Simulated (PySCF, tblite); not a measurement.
Parent: `[cH:1]1[cH:2][cH:3][c:4]2[p:5][cH:6][o:7][c:8]2[cH:9]1`, C7H5OP.

The geometries are computed with GFN2-xTB (gas phase). One conformer each, not checked by frequencies here.

```json
{"coordinate of the parent": "C1–C2", "value": "1.396 Å"}
{"coordinate of the parent": "C2–C3", "value": "1.376 Å"}
{"coordinate of the parent": "C3–C4", "value": "1.395 Å"}
{"coordinate of the parent": "C4–P5", "value": "1.789 Å"}
{"coordinate of the parent": "P5–C6", "value": "1.702 Å"}
{"coordinate of the parent": "C6–O7", "value": "1.344 Å"}
{"coordinate of the parent": "O7–C8", "value": "1.345 Å"}
{"coordinate of the parent": "C8–C9", "value": "1.391 Å"}
{"coordinate of the parent": "C1–C9", "value": "1.377 Å"}
{"coordinate of the parent": "C4–C8", "value": "1.407 Å"}
{"coordinate of the parent": "C2–C1–C9", "value": "121.1°"}
{"coordinate of the parent": "C1–C2–C3", "value": "120.9°"}
{"coordinate of the parent": "C2–C3–C4", "value": "119.2°"}
{"coordinate of the parent": "C3–C4–P5", "value": "130.7°"}
{"coordinate of the parent": "C3–C4–C8", "value": "119.3°"}
{"coordinate of the parent": "P5–C4–C8", "value": "110.0°"}
{"coordinate of the parent": "C4–P5–C6", "value": "86.9°"}
{"coordinate of the parent": "P5–C6–O7", "value": "118.0°"}
{"coordinate of the parent": "C6–O7–C8", "value": "110.6°"}
{"coordinate of the parent": "O7–C8–C9", "value": "124.1°"}
{"coordinate of the parent": "C4–C8–O7", "value": "114.5°"}
{"coordinate of the parent": "C4–C8–C9", "value": "121.4°"}
{"coordinate of the parent": "C1–C9–C8", "value": "118.1°"}
```

**Question.** How does the shared frame change in `[Cl:1][c:2]1[o:3][c:4]2[cH:5][cH:6][cH:7][cH:8][c:9]2[p:10]1`, C7H4ClOP? Atoms pair as C1 = C6, C2 = C7, C3 = C8, C4 = C9, P5 = P10, C6 = C2, O7 = O3, C8 = C4, C9 = C5 (parent first).

**Answer.** 
| parent | relative | value in the relative | change |
| --- | --- | --- | --- |
| C1–C2 | C6–C7 | 1.395 Å | -0.001 |
| C2–C3 | C7–C8 | 1.377 Å | +0.001 |
| C3–C4 | C8–C9 | 1.395 Å | 0.000 |
| C4–P5 | C9–P10 | 1.790 Å | +0.001 |
| P5–C6 | P10–C2 | 1.713 Å | +0.011 |
| C6–O7 | C2–O3 | 1.345 Å | +0.001 |
| O7–C8 | O3–C4 | 1.351 Å | +0.006 |
| C8–C9 | C4–C5 | 1.389 Å | -0.002 |
| C1–C9 | C6–C5 | 1.379 Å | +0.002 |
| C4–C8 | C9–C4 | 1.406 Å | -0.001 |
| C2–C1–C9 | C7–C6–C5 | 121.0° | -0.1 |
| C1–C2–C3 | C6–C7–C8 | 121.0° | +0.1 |
| C2–C3–C4 | C7–C8–C9 | 119.2° | 0.0 |
| C3–C4–P5 | C8–C9–P10 | 130.2° | -0.5 |
| C3–C4–C8 | C8–C9–C4 | 119.1° | -0.2 |
| P5–C4–C8 | P10–C9–C4 | 110.6° | +0.6 |
| C4–P5–C6 | C9–P10–C2 | 86.3° | -0.6 |
| P5–C6–O7 | P10–C2–O3 | 118.5° | +0.5 |
| C6–O7–C8 | C2–O3–C4 | 110.0° | -0.6 |
| O7–C8–C9 | O3–C4–C5 | 123.9° | -0.2 |
| C4–C8–O7 | C9–C4–O3 | 114.5° | 0.0 |
| C4–C8–C9 | C9–C4–C5 | 121.6° | +0.2 |
| C1–C9–C8 | C6–C5–C4 | 118.1° | 0.0 |

Of the parent's bonds, P5–C6 changes most (+0.011 Å). Bonds of the relative outside the shared frame: Cl1–C2 1.704 Å. Point group Cs → Cs.

One of the runs behind this, the PBE0/pcSseg-1 NMR shielding run (14 atoms in its input), took 44 s of wall time on one thread (processor not recorded).
